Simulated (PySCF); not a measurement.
HS2 (SMILES [S]S), doublet, at a GFN2-xTB geometry; BHANDHLYP/cc-pVDZ, TDA (PySCF).

A correct input:

Here is a job for PySCF.
```python
from pyscf import gto, scf, dft, tdscf

mol = gto.M(
    atom='''
S     0.917614   -0.437452   -0.023337
S    -0.813241    0.473630    0.021126
H    -1.669971   -0.578846    0.035370
''',
    basis='cc-pvdz',
    charge=0,
    spin=1,
    verbose=4,
)

mf = dft.UKS(mol)
mf.xc = 'bhandhlyp'
mf.kernel()
td = mf.TDA()
td.nstates = 5
td.kernel()
td.analyze()
```

It converges to -796.95928 Eh.

Edit:
```diff
 td.nstates = 5
+td.analyze()
 td.kernel()
-td.analyze()
```

Problem. What does the program do after this edit?

Solution. td.analyze() was called ahead of td.kernel(). The run stops with an error: `TypeError: unsupported operand type(s) for *: 'NoneType' and 'float'`.

Edit:
```diff
 mf.xc = 'bhandhlyp'
+mf.max_cycle = 2
 mf.kernel()
```

Problem. Predict the outcome of the edited job.

Solution. The response ran on an unconverged SCF. The run doesn't converge: `WARN: Ground state SCF is not converged`.

Edit:
```diff
 td.nstates = 5
+td.max_cycle = 1
 td.kernel()
```

Problem. What does the program do after this edit?

Solution. td.max_cycle is too small. The run doesn't converge: `TD-SCF states [0, 1, 2, 3, 4] not converged.`.
